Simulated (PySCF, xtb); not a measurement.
C2HCl2, SMILES [C](Cl)=CCl (connectivity only; charge and spin as stated), charge +1, multiplicity 1.

Harmonic wavenumbers (cm⁻¹) from GFN2-xTB in xtb at its own minimum, in rising order: 112, 264, 419, 580, 654, 872, 949, 1845, 2799.

Task: What does PBE-D3(BJ)/def2-SVP run with PySCF give at its own minimum? (An estimate is asked for; the answer gives what the named calculation found.)

Result: 75, 245, 466, 694, 710, 878, 1114, 1811, 3036. Paired by order, the mean absolute difference is 79 cm⁻¹ and the zero-point energies are 12.1 and 12.9 kcal/mol.
